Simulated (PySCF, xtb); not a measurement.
CH₇ClOSi₃, SMILES Cl[Si@@H]1OC[SiH2][SiH2]1.

GFN2-xTB (xtb) at its own geometry gives an orbital gap of 3.65 eV and a dipole moment of 2.69 D.

Geometry: PBE0-D3(BJ)/def2-SVP. The structure was generated by enumeration; whether it is a known compound was not checked. One conformer was computed; it need not be the lowest.

Q: What does M06-2X/def2-TZVP in PySCF give? (An estimate is asked for; the answer gives what the named calculation found.)

A: gap 8.51 eV (levels -8.45 and 0.05 eV), dipole 1.67 D.
